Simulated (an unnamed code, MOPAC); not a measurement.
adamantane-like cage (HSi)3(isopropylSi)O6, neutral singlet in the gas phase. 

Cartesian coordinates (Å):
```xyz
23

Si     0.1791    -0.1452     0.1364
Si     0.1853    -1.9641    -2.0847
Si    -1.9668    -0.1101    -1.7731
Si    -1.7039    -2.3097     0.0321
O      1.0488    -0.9950    -1.0290
O     -0.9620     0.7359    -0.7382
O     -0.7163    -1.3178     0.9487
O     -2.7096    -1.2772    -0.8249
O     -0.6998    -3.0080    -1.1154
O     -0.9456    -0.9545    -2.8013
H      1.0314    -2.6606    -3.0563
H     -2.9207     0.7433    -2.4852
H     -2.4370    -3.2951     0.8300
C      1.2182     0.9149     1.2365
C      2.0361     1.9152     0.4025
C      0.3456     1.6061     2.2976
H      1.9137     0.2207     1.7437
H      2.6842     2.5248     1.0534
H      1.3741     2.6030    -0.1483
H      2.6764     1.4046    -0.3333
H     -0.3874     2.2809     1.8263
H     -0.2120     0.8766     2.9050
H      0.9676     2.2111     2.9776
```
Charge 0, spin multiplicity 1.

All levels are single points at this geometry (B3LYP-D3(BJ)/def2-SVP); Pople sets use spherical d functions. Orbital energies aren't observables, and empty levels follow the basis.

```csv
level,HOMO (eV),LUMO (eV),gap (eV),dipole (D),"vertical IE, Delta-SCF (eV)"
B3LYP-D3(BJ)/def2-SVP in the unnamed code,-8.44,0.85,9.29,1.22,–
CAM-B3LYP-D3(BJ)/def2-SVP in the unnamed code,-10.03,2.15,12.17,1.18,–
PBE-D3(BJ)/def2-SVP in the unnamed code,-7.28,0.08,7.36,1.30,–
PM3 in MOPAC,-8.68,1.45,10.13,0.16,–
PM6 in MOPAC,-9.96,-0.14,9.82,1.33,–
PM7 in MOPAC,-10.57,-0.70,9.87,1.55,–
```

The unnamed code is a quantum-chemistry and plane-wave program.
